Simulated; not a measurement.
Computed with frozen-core CCSD(T)/cc-pVTZ // PBE0-D4/def2-SVP.

Input:
```yaml
crystal:
  periodic: [false, false, false]
  atoms:
    - { symbol: C, position_ang: [-2.172775, 0.207385, 0.214625] }
    - { symbol: C, position_ang: [-0.914476, 0.065242, -0.112284] }
    - { symbol: C, position_ang: [0.332453, -0.024477, -0.291024] }
    - { symbol: N, position_ang: [1.630379, -0.149345, -0.562511] }
    - { symbol: H, position_ang: [-3.189096, 0.102934, -0.148343] }
    - { symbol: H, position_ang: [2.138282, -0.903151, -0.108573] }
    - { symbol: H, position_ang: [2.175224, 0.701408, -0.670039] }
basis:
  gaussian: { orbitals: cc-pVTZ }
correlation:
  method: ccsd_t
magnetization:
  spin_polarized: true
  initial_magnetization: 2
```

Output:

```
Functional definition: HF
935 factors; integrals over basis functions are off by at most 1.3e-3 eV
mean field evaluation 1: about -4614.4060 eV, gradient 2.1e1 eV
mean field evaluation 2: about -4614.4115 eV, gradient 2.1e1 eV
mean field evaluation 4: about -4617.7113 eV, gradient 4.8e0 eV
mean field evaluation 8: about -4618.2298 eV, gradient 2.8e-1 eV
mean field evaluation 16: about -4614.4046 eV, gradient 2.1e1 eV
mean field evaluation 32: about -4612.3348 eV, gradient 8.0e-1 eV
mean field -4618.23307440 eV, -169.7169351333 hartree, gradient 2.5e-6 eV, S^2 2.325321; 0 other end points of the search recorded, 0 dependent functions left out
4 core orbitals not correlated
reference -4618.23307440 eV, -169.7169351333 hartree; 11, 9 occupied and 147, 149 virtual orbitals, 935 factors
second order -16.08963985 eV of doubles, -0.00000000 eV of singles
cycle   1  -16.43696139 eV  change   -3.5e-1 eV  update   1.1e-1
cycle   2  -17.00780499 eV  change   -5.7e-1 eV  update   4.9e-2
cycle   3  -17.25181084 eV  change   -2.4e-1 eV  update   3.5e-2
cycle   4  -17.26429349 eV  change   -1.2e-2 eV  update   1.3e-2
cycle   5  -17.26396430 eV  change    3.3e-4 eV  update   5.4e-3
cycle   6  -17.26687171 eV  change   -2.9e-3 eV  update   2.0e-3
cycle   7  -17.26700245 eV  change   -1.3e-4 eV  update   1.2e-3
cycle   8  -17.26717648 eV  change   -1.7e-4 eV  update   6.3e-4
cycle   9  -17.26749007 eV  change   -3.1e-4 eV  update   3.0e-4
cycle  10  -17.26731126 eV  change    1.8e-4 eV  update   1.3e-4
cycle  11  -17.26738102 eV  change   -7.0e-5 eV  update   5.8e-5
cycle  12  -17.26737363 eV  change    7.4e-6 eV  update   2.5e-5
perturbative correction -0.84891411 eV, -0.0311970180 hartree
Total energy: -4636.34936214 eV, -170.3826964280 hartree
```

Cost: very roughly 2.9 core-minutes.
